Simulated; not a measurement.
Species: LiCl (charge 0, singlet). SMILES: [Li][Cl]
Geometry: optimised at B3LYP-D3(BJ)/def2-TZVP.

Wanted: atomisation energy, in kcal/mol. Terms: 6-31G* and kin with 6d, 5d where marked; non-relativistic; open shells spin-unrestricted; atomisation electronic, to ground-state atoms; spin-orbit terms left out; frozen cores in correlated levels. CBS(X,Y): correlation extrapolated as X^-3; Hartree-Fock from the larger set. First-principles rows: single points at B3LYP-D3(BJ) geometries.

| species | coefficient | E at B3LYP/6-31G*, Eh | E at PBE0/def2-TZVPD, Eh |
|---|---|---|---|
| [Li][Cl] | -1 | -467.79605 | -467.63741 |
| Cl atom | +1 | -460.13624 | -459.99797 |
| Li atom | +1 | -7.49098 | -7.46705 |

Coupled cluster is a level with limits of its own, used here on species with T1 under 0.025 (0.045 for open shells) and stable references: CCSD(T)/CBS(def2-TZVPPD,def2-QZVPPD). Value to compare with, CCSD(T)/CBS(def2-TZVPPD,def2-QZVPPD): 113.5 kcal/mol. 1 Eh = 627.5095 kcal/mol.

Task: Compute it at each level from the table, and compare with CCSD(T)/CBS(def2-TZVPPD,def2-QZVPPD).

Result: 
- B3LYP/6-31G*: the sum of coefficient times E is 0.16883 Eh, or 105.94 kcal/mol. Result: 105.9 kcal/mol. Its difference against CCSD(T)/CBS(def2-TZVPPD,def2-QZVPPD) is -7.6 kcal/mol.
- PBE0/def2-TZVPD: the sum of coefficient times E is 0.17239 Eh, or 108.18 kcal/mol. Result: 108.2 kcal/mol. Its difference against CCSD(T)/CBS(def2-TZVPPD,def2-QZVPPD) is -5.3 kcal/mol.
